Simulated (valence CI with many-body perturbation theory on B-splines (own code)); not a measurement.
**Pa76+: electric-dipole lines**

Computed by valence CI with perturbative core correlation (CI+MBPT): five valence electrons over a frozen Dirac-Fock core [Ne], radial functions for each j: 9 s, 9 p, 8 d, 6 f, 3 g, 1 h, with the one-electron correlation potential Σ1, the two-electron term Σ2, the three-electron term Σ3, Breit, model QED; selected CI, second order for the rest (own B-spline code, finite nucleus).

No measured spectrum was set against this ion. As an estimate, large intervals hold to a few tenths of a per cent, small ones and those within an open d or f shell to about a per cent. Among the levels kept, up to 620 cm⁻¹ of a level comes from second order outside the variational space, and about a tenth of that is noise between levels of different J, which matters for small intervals.

Lines 101 to 150 of 245 in falling wavelength, among levels below 1880.3 eV, chosen from the strongest by gf and those to the six lowest levels. Wavelengths and rates use the calculated energies. Electric multipoles are in the length gauge, E1 and E2 with the static RPA response of the core. Weak lines are less certain than strong ones. Lines between different terms over intervals too small for the method are left out, as are lines whose strength nearly cancels. The highest levels of a list are the least certain.

Levels are named by their leading jj configuration (3d3/2^4 stands for four electrons in 3d with j = 3/2), which in mixed levels can hold well under half, so a name can repeat and another be missing. Letters in brackets count levels of one name in rising energy.

| λ vac (nm) | Upper | Lower | A (s⁻¹) | S (a.u.) |
| --- | --- | --- | --- | --- |
| 3.844 | (3s^2 3p1/2 3d3/2 3d5/2) J=9/2 | (3s^2 3p1/2 3p3/2 3d5/2) J=9/2 | 2.65e+10 | 7.44e-03 |
| 3.823 | (3s 3p1/2^2 3d3/2^2) J=5/2 | (3s 3p1/2^2 3p3/2 3d3/2) J=5/2 [a] | 1.53e+10 | 2.54e-03 |
| 3.812 | (3s^2 3p1/2 3d3/2^2) J=5/2 | (3s^2 3p1/2 3p3/2 3d3/2) J=5/2 [a] | 1.33e+10 | 2.18e-03 |
| 3.781 | (3s^2 3p1/2 3d3/2 3d5/2) J=5/2 [b] | (3s^2 3p1/2 3p3/2 3d5/2) J=3/2 [b] | 5.96e+09 | 9.54e-04 |
| 3.768 | (3s^2 3p1/2 3d3/2^2) J=3/2 | (3s^2 3p1/2 3p3/2 3d3/2) J=5/2 [b] | 1.88e+10 | 1.99e-03 |
| 3.708 | (3s^2 3p1/2 3p3/2 3d3/2) J=1/2 [b] | (3s^2 3p1/2 3p3/2^2) J=1/2 | 3.52e+09 | 1.77e-04 |
| 3.671 | (3s^2 3p1/2 3p3/2 3d3/2) J=5/2 [b] | (3s^2 3p1/2 3p3/2^2) J=5/2 | 5.65e+09 | 8.27e-04 |
| 3.663 | (3s^2 3p1/2 3p3/2 3d3/2) J=3/2 [b] | (3s^2 3p1/2 3p3/2^2) J=1/2 | 2.65e+09 | 2.57e-04 |
| 3.653 | (3s^2 3p1/2 3d3/2 3d5/2) J=5/2 [b] | (3s^2 3p1/2 3p3/2 3d5/2) J=7/2 [b] | 6.61e+09 | 9.54e-04 |
| 3.541 | (3s 3p1/2^2 3d3/2^2) J=1/2 | (3s 3p1/2^2 3p3/2 3d3/2) J=3/2 [a] | 2.83e+10 | 1.24e-03 |
| 3.521 | (3s^2 3p1/2 3p3/2 3d3/2) J=5/2 [b] | (3s^2 3p1/2 3p3/2^2) J=3/2 | 1.04e+09 | 1.34e-04 |
| 3.454 | (3s^2 3p1/2 3p3/2 3d3/2) J=3/2 [b] | (3s^2 3p1/2 3p3/2^2) J=5/2 | 8.20e+09 | 6.67e-04 |
| 3.358 | (3s^2 3p1/2 3p3/2 3d3/2) J=1/2 [b] | (3s^2 3p1/2 3p3/2^2) J=3/2 | 1.51e+10 | 5.65e-04 |
| 3.321 | (3s^2 3p1/2 3p3/2 3d3/2) J=3/2 [b] | (3s^2 3p1/2 3p3/2^2) J=3/2 | 8.57e+08 | 6.20e-05 |
| 3.307 | (3s^2 3p1/2 3d3/2 3d5/2) J=7/2 [b] | (3s^2 3p1/2 3p3/2 3d5/2) J=9/2 | 6.20e+09 | 8.86e-04 |
| 3.171 | (3s^2 3p1/2 3d3/2 3d5/2) J=7/2 [b] | (3s^2 3p1/2 3p3/2 3d5/2) J=7/2 [a] | 7.16e+09 | 9.02e-04 |
| 3.074 | (3s 3p1/2^2 3p3/2 3d5/2) J=5/2 [a] | (3s^2 3p1/2 3p3/2 3d3/2) J=3/2 [b] | 7.22e+09 | 6.21e-04 |
| 2.970 | (3s 3p1/2^2 3p3/2 3d5/2) J=3/2 [a] | (3s^2 3p1/2 3p3/2 3d3/2) J=3/2 [b] | 2.51e+10 | 1.30e-03 |
| 2.941 | (3s 3p1/2^2 3p3/2 3d5/2) J=3/2 [a] | (3s^2 3p1/2 3p3/2 3d3/2) J=1/2 [b] | 1.34e+10 | 6.73e-04 |
| 2.869 | (3s^2 3p1/2 3p3/2^2) J=3/2 | (3s^2 3p1/2^2 3d5/2) J=5/2 | 1.85e+07 | 8.61e-07 |
| 2.862 | (3s 3p1/2^2 3p3/2 3d5/2) J=7/2 [a] | (3s^2 3p1/2 3p3/2 3d3/2) J=5/2 [b] | 1.64e+10 | 1.52e-03 |
| 2.777 | (3s^2 3p1/2 3p3/2^2) J=5/2 | (3s^2 3p1/2^2 3d5/2) J=5/2 | 1.66e+08 | 1.05e-05 |
| 2.768 | (3s 3p1/2^2 3p3/2 3d5/2) J=5/2 [b] | (3s^2 3p1/2 3p3/2 3d3/2) J=3/2 [b] | 8.99e+09 | 5.65e-04 |
| 2.750 | (3s 3p1/2^2 3p3/2 3d5/2) J=1/2 | (3s^2 3p1/2 3p3/2 3d3/2) J=1/2 [b] | 5.42e+10 | 1.11e-03 |
| 2.740 | (3s 3p1/2^2 3p3/2 3d5/2) J=7/2 [b] | (3s^2 3p1/2 3p3/2 3d3/2) J=5/2 [b] | 2.69e+10 | 2.19e-03 |
| 2.687 | (3s^2 3p1/2 3d3/2 3d5/2) J=5/2 [a] | (3s^2 3p1/2 3p3/2 3d3/2) J=3/2 [b] | 1.69e+10 | 9.68e-04 |
| 2.643 | (3s 3p1/2^2 3p3/2 3d5/2) J=5/2 [b] | (3s^2 3p1/2 3p3/2 3d3/2) J=5/2 [b] | 1.43e+10 | 7.80e-04 |
| 2.541 | (3s 3p1/2^2 3p3/2 3d5/2) J=3/2 [a] | (3s^2 3p1/2 3p3/2 3d3/2) J=3/2 [a] | 2.55e+10 | 8.27e-04 |
| 2.528 | (3s^2 3p1/2 3p3/2 3d5/2) J=3/2 [a] | (3s^2 3p1/2 3p3/2^2) J=1/2 | 5.70e+09 | 1.82e-04 |
| 2.515 | (3s^2 3p1/2 3p3/2 3d5/2) J=7/2 [a] | (3s^2 3p1/2 3p3/2^2) J=5/2 | 2.87e+09 | 1.80e-04 |
| 2.460 | (3s 3p1/2^2 3p3/2 3d5/2) J=3/2 [a] | (3s 3p1/2^2 3p3/2^2) J=1/2 | 5.33e+10 | 1.57e-03 |
| 2.427 | (3s^2 3p1/2 3p3/2 3d5/2) J=3/2 [a] | (3s^2 3p1/2 3p3/2^2) J=5/2 | 6.34e+10 | 1.79e-03 |
| 2.424 | (3s 3p1/2^2 3p3/2 3d5/2) J=3/2 [a] | (3s 3p1/2^2 3p3/2^2) J=3/2 | 2.32e+11 | 6.51e-03 |
| 2.406 | (3s^2 3p1/2 3p3/2 3d5/2) J=5/2 [a] | (3s^2 3p1/2 3p3/2^2) J=5/2 | 3.41e+11 | 1.41e-02 |
| 2.395 | (3s^2 3p1/2 3d3/2 3d5/2) J=7/2 [a] | (3s^2 3p1/2 3p3/2 3d3/2) J=7/2 | 1.78e+11 | 9.64e-03 |
| 2.391 | (3s 3p1/2^2 3p3/2 3d5/2) J=5/2 [b] | (3s^2 3p1/2 3p3/2 3d3/2) J=3/2 [a] | 3.19e+10 | 1.29e-03 |
| 2.376 | (3s^2 3p1/2 3d3/2 3d5/2) J=5/2 [b] | (3s^2 3p1/2 3p3/2 3d3/2) J=3/2 [b] | 7.38e+11 | 2.93e-02 |
| 2.370 | (3s 3p1/2^2 3p3/2 3d5/2) J=3/2 [b] | (3s^2 3p1/2 3p3/2 3d3/2) J=3/2 [a] | 2.04e+10 | 5.36e-04 |
| 2.367 | (3s^2 3p1/2 3d3/2 3d5/2) J=5/2 [a] | (3s^2 3p1/2 3p3/2 3d3/2) J=7/2 | 4.14e+10 | 1.62e-03 |
| 2.362 | (3s 3p1/2^2 3p3/2 3d5/2) J=3/2 [b] | (3s^2 3p1/2 3p3/2 3d3/2) J=1/2 [a] | 3.36e+10 | 8.74e-04 |
| 2.360 | (3s^2 3p1/2 3p3/2 3d5/2) J=3/2 [a] | (3s^2 3p1/2 3p3/2^2) J=3/2 | 5.20e+11 | 1.35e-02 |
| 2.359 | (3s 3p1/2^2 3p3/2 3d5/2) J=5/2 [b] | (3s^2 3p1/2 3p3/2 3d3/2) J=5/2 [a] | 6.04e+10 | 2.35e-03 |
| 2.341 | (3s 3p1/2^2 3p3/2 3d5/2) J=5/2 [a] | (3s 3p1/2^2 3p3/2^2) J=5/2 | 5.56e+11 | 2.11e-02 |
| 2.341 | (3s^2 3p1/2 3p3/2 3d5/2) J=5/2 [a] | (3s^2 3p1/2 3p3/2^2) J=3/2 | 1.97e+11 | 7.47e-03 |
| 2.339 | (3s^2 3p1/2^2 3d5/2) J=5/2 | (3s^2 3p1/2^2 3p3/2) J=3/2 | 7.89e+11 | 2.99e-02 |
| 2.330 | (3s^2 3p1/2 3d3/2 3d5/2) J=5/2 [a] | (3s^2 3p1/2 3p3/2 3d3/2) J=3/2 [a] | 5.63e+11 | 2.11e-02 |
| 2.329 | (3s^2 3p1/2 3p3/2 3d5/2) J=3/2 [b] | (3s^2 3p1/2 3p3/2^2) J=1/2 | 7.98e+11 | 1.99e-02 |
| 2.326 | (3s^2 3p1/2 3d3/2 3d5/2) J=7/2 [a] | (3s^2 3p1/2 3p3/2 3d3/2) J=5/2 [a] | 6.66e+11 | 3.31e-02 |
| 2.324 | (3s 3p1/2^2 3p3/2 3d5/2) J=1/2 | (3s 3p1/2^2 3p3/2^2) J=1/2 | 8.13e+11 | 1.01e-02 |
| 2.323 | (3s^2 3p1/2 3d3/2 3d5/2) J=3/2 [b] | (3s^2 3p1/2 3p3/2 3d3/2) J=3/2 [b] | 1.97e+11 | 4.88e-03 |

The run behind this needed 2.9 min of wall time on one thread of Arm Neoverse V1. The host was shared with other jobs, which can slow a run.
